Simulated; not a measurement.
Gas-phase electronic energies from the program, PBE0-D4/def2-TZVP geometries. CCSD(T)/CBS is the MP2 limit (def2-TZVPP, def2-QZVPP) plus CCSD(T) − MP2 in def2-TZVPP, frozen cores. DFT in def2-TZVPP. One conformer a species, not always the lowest.

Consider the formal exchange of groups at a B–S bond: `CSBO` + `C[S][AlH2]` → `O[BH][AlH2]` + `CSSC`.

```
         level  ΔE (eV)
    r2SCANh-D4     2.58
       ωB97M-V     2.53
        B2PLYP     2.54
          PBE0     2.48
     CAM-B3LYP     2.51
 CCSD/def2-SVP     2.76
 HF/def2-QZVPP     2.56
CCSD/CBS(def2)     2.52
```

What does CCSD(T)/CBS give? (Best estimate.)

The program gave: +2.52 eV. The listed levels differ from it by 0.06, 0.01, 0.02, -0.04, -0.01, 0.24, 0.04, 0.00 eV.

Largest T1 diagnostic among the species: 0.014.

From PBE to PBE0 (25 % exact exchange), in def2-TZVPP and without D4, ΔE moves by +0.08 eV. At CCSD(T), def2-SVP lies +0.24 eV from the extrapolated value and def2-TZVPP +0.04 eV.

CCSD(T)/CBS has its own doubt, a few kJ/mol and more with outer-core shells, so smaller differences from it don't rank the levels.

Wall times of runs on species here (7 to 10 atoms): CCSD(T)/def2-SVP single point (4 runs), 0.5 to 10 s each; PBE0-D4/def2-TZVP vibrational analysis (4 runs), 17 s to 9.3 min each. They ran on 2 threads of various AMD EPYC and Arm Neoverse processors (where recorded). Some hosts were shared, and the program was a development build.
